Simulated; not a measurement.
Frontier orbitals of C₂H₈N₂OW (`C[O][W]([CH3])(=[NH])=[NH]`).

Charge 0, multiplicity 1. Correlated methods include outer-core shells of W, which these sets cover unevenly. W takes the def2 core potential. The geometry is a stationary point of PBE0-D4/def2-TZVP. It is one conformer, not always the lowest. Basis def2-TZVPP.

Orbital energies of one run (eV). Highest occupied ones, from the top: -5.83, -6.15, -6.57, -6.92, -7.42, -7.71, -7.81, -9.53, -9.59, -10.53, -11.08, -11.16, -11.28, -11.87. Empty: -1.64, -0.91, -0.29, -0.16, 0.01, 0.36.

(1) Which functional gave them?
A. ωB97X-V
B. BLYP
C. BHLYP
D. r2SCAN0

Answers

(1) B. HOMO energies: BLYP -5.83, ωB97X-V -9.65, r2SCAN0 -7.50, BHLYP -8.54 eV.

Wall-clock time of a run on this molecule: PBE0-D4/def2-TZVP vibrational analysis, 5 min. It ran on 4 threads of AMD EPYC 7R43. Shared host; development build.
